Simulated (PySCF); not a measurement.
# Cf⁶⁴⁺ (californium, charge +64) across methods

[Ar] 3d10 4s2 4p4, high-spin 3P determinant. All numbers are calculated (PySCF 2.14, the non-relativistic Hamiltonian (point nucleus), in an even-tempered Gaussian basis (17 s from 10 bohr⁻², ratio 2.5; 11 p from 13 bohr⁻², ratio 2.5; 8 d from 23 bohr⁻², ratio 2.5; 4 f from 65 bohr⁻², ratio 2.7; 4 g from 97 bohr⁻², ratio 2.7)).

```
method   E (hartree)  mean ε 4s β (eV)  mean ε 4p α (eV)  mean ε 4p β (eV)  Σ⟨r²⟩ (bohr²)   ⟨S²⟩
   UHF  -26312.85519           -4490.8           -4385.5           -4369.6          1.043  2.002
   PBE     -26313.52           -4456.0           -4348.6           -4336.0          1.042  2.000
   M06     -26313.91           -4468.4           -4359.3           -4345.4          1.042  2.000
   LDA     -26301.90           -4456.2           -4348.3           -4336.0          1.042  2.000
  PBE0     -26313.84           -4465.2           -4358.3           -4344.8          1.042  2.001
 B97-3     -26313.50           -4466.1           -4359.1           -4345.6          1.042  2.001
```

Question: Estimate the same row for r2SCAN.

Answer: E (hartree) = -26314.26; mean ε 4s β (eV) = -4456.8; mean ε 4p α (eV) = -4351.5; mean ε 4p β (eV) = -4337.3; Σ⟨r²⟩ (bohr²) = 1.043; ⟨S²⟩ = 2.001.

A non-relativistic calculation at this Z misses sizeable relativistic shifts. Spin-orbit coupling is strong in this species (close to jj coupling), so the high-spin LS determinant is a model state, not a physical level.
